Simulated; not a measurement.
A nudged elastic band was laid between two geometries of C$_{4}$H$_{6}$BCl (12 atoms, charge 0, multiplicity 1).

The calculation used RKS PBE-D4/STO-3G.

| Property | Result |
| --- | --- |
| movable images | 7 |
| climbing image | yes |
| spring | 5.0 eV/Å² |
| optimiser | quadratic models (default) |
| start path | through a guess of the saddle point |
| force threshold | 0.03 eV/Å |
| iteration limit | 60 |
| end points | relaxed |

First end point:

```xyz
12
Properties=species:S:1:pos:R:3
C -2.675 0.115 0.235
C -1.457 0.061 0.101
B 0.048 -0.018 -0.083
C 0.798 -1.409 -0.101
C 0.861 1.332 -0.282
Cl 1.141 1.487 1.573
H -3.756 0.162 0.353
H 0.359 -2.141 0.601
H 1.880 -1.317 0.105
H 0.695 -1.847 -1.117
H 0.318 2.245 -0.600
H 1.865 1.275 -0.751
```

Last end point:

```xyz
12
Properties=species:S:1:pos:R:3
C -2.651 0.114 0.423
C -1.447 0.060 0.203
B 0.041 -0.022 -0.086
C 0.801 -1.409 -0.079
C 0.826 1.318 -0.419
Cl 1.245 1.578 1.397
H -3.722 0.162 0.617
H 0.615 -1.914 -1.051
H 0.430 -2.094 0.705
H 1.895 -1.299 0.027
H 0.253 2.211 -0.745
H 1.792 1.239 -0.960
```

Question: What changes between the two ends?

Answer: No bond is made or broken. The dihedral C2–B3–C4–H9 goes from -160 to -37°. The two ends are copies of one structure, up to a mirror image or an exchange of like atoms.

Question: What energy profile does the band end with?

Answer: It converged. The highest image is number 4 of 0 to 8, 0.021 eV above the ends, which have the same energy within 2 meV. A vibrational analysis at the climbing image gives one clearly imaginary mode, 84i cm⁻¹: a first-order saddle point. Limits of this set-up: minimal basis.

```json
{"image": "0", "path coordinate (Å)": "0.00", "energy (eV)": "0.000", "dihedral C2–B3–C4–H9 (°)": "-160"}
{"image": "1", "path coordinate (Å)": "0.48", "energy (eV)": "0.004", "dihedral C2–B3–C4–H9 (°)": "-145"}
{"image": "2", "path coordinate (Å)": "0.95", "energy (eV)": "0.012", "dihedral C2–B3–C4–H9 (°)": "-128"}
{"image": "3", "path coordinate (Å)": "1.43", "energy (eV)": "0.019", "dihedral C2–B3–C4–H9 (°)": "-111"}
{"image": "4", "path coordinate (Å)": "1.90", "energy (eV)": "0.021", "dihedral C2–B3–C4–H9 (°)": "-94"}
{"image": "5", "path coordinate (Å)": "2.32", "energy (eV)": "0.017", "dihedral C2–B3–C4–H9 (°)": "-79"}
{"image": "6", "path coordinate (Å)": "2.73", "energy (eV)": "0.010", "dihedral C2–B3–C4–H9 (°)": "-65"}
{"image": "7", "path coordinate (Å)": "3.15", "energy (eV)": "0.003", "dihedral C2–B3–C4–H9 (°)": "-51"}
{"image": "8", "path coordinate (Å)": "3.56", "energy (eV)": "0.000", "dihedral C2–B3–C4–H9 (°)": "-37"}
```

Question: What is the geometry of the highest image?

Answer: 
```xyz
12
Properties=species:S:1:pos:R:3
C -2.670 0.099 0.325
C -1.458 0.055 0.142
B 0.033 -0.027 -0.120
C 0.787 -1.418 -0.139
C 0.843 1.328 -0.323
Cl 1.221 1.574 1.500
H -3.746 0.145 0.487
H 0.116 -2.262 -0.376
H 1.206 -1.615 0.870
H 1.640 -1.426 -0.843
H 0.282 2.227 -0.649
H 1.823 1.265 -0.840
```

The band took 11 iterations and about 3 core-minutes.

Run time: 3.1 min on 1 thread of Arm Neoverse V2, on a shared host, peak memory 0.094 GiB.
